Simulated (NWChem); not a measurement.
```json
[
 {"": "A", "SMILES": "[OH][In]([F])[Br]", "formula": "InHOBrF", "geometry optimised at": "PBE-D3(BJ)/def2-SVP"},
 {"": "B", "SMILES": "C=C[SiH](N)Cl", "formula": "C2H6ClNSi", "geometry optimised at": "B3LYP/6-31G* (spherical d)"},
 {"": "C", "SMILES": "[Be]([Cl])[O]C", "formula": "CH3BeClO", "geometry optimised at": "B3LYP/6-31G* (spherical d)"},
 {"": "D", "SMILES": "C[N](C)[InH2]", "formula": "C2H8InN", "geometry optimised at": "PBE0/def2-SVP"}
]
```

Task: Rank by dipole moment, lowest first, as NWChem gives it at M06-2X/def2-SVP; def2 core potentials past Kr. Flexible species stand in one conformer each, which need not be the lowest.

Result: D (0.03 D), A (1.08 D), B (1.97 D), C (2.74 D)
